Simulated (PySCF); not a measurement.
**Core-level binding energies of Ga(SMe2)H3**

Ga(SMe2)H3, C₂H₉GaS.
Cartesian coordinates in Å at the PBE0-D3(BJ)/def2-SVP level; atoms count from 1:
```xyz
13
C2H9GaS angstrom
Ga     0.495    0.730   -1.866
S      0.415    0.617    0.635
C      0.949   -1.085    0.900
C     -1.363    0.454    0.892
H      0.434   -1.759    0.201
H      0.762   -1.379    1.942
H      2.028   -1.113    0.701
H     -1.784   -0.281    0.191
H     -1.567    0.166    1.933
H     -1.804    1.440    0.694
H      2.059    0.629   -2.050
H     -0.234    2.118   -2.052
H     -0.359   -0.589   -2.098
```

Computed with delta-SCF UKS SCAN, pcX-2 on the ionised atom, pcseg-1 elsewhere, spin-free X2C (PySCF 2.14.0). These are vertical core ionisation energies against the vacuum level, from separate self-consistent calculations with and without the core hole.

Q: Give the core binding energies atom by atom.

A: 
```tsv
atom(s)	environment	level	binding energy (eV)	count
S2	sulfur bonded to 2 C and Ga	S 1s	2478.15	1
C3/C4	carbon bonded to S and 3 H	C 1s	291.87	2
```

Q: Which photon wavelength matches the S 1s of S2 threshold?

A: λ = hc/E = 12398.42 eV Å / 2478.15 eV = 5.003 Å.

Q: Which photon energy gives electrons from S 1s of S2 a kinetic energy of 100 eV, and what is their de Broglie wavelength?

A: hν = 2478.15 + 100 = 2578.15 eV, recoil neglected; λ = 12.264 Å/√(E/eV) = 1.23 Å.

The first atom of each set that the bonding makes equivalent was ionised and stands for the set. Not every level is listed. No level of gallium is listed. Isolated species at its PBE0-D3(BJ)/def2-SVP geometry, gas phase.

Time and hardware: the PySCF run behind this (13 atoms in its input) took 52 s on one thread of Intel Xeon at 2.5 GHz, with a peak memory of 0.48 GiB. The host was shared with other jobs.
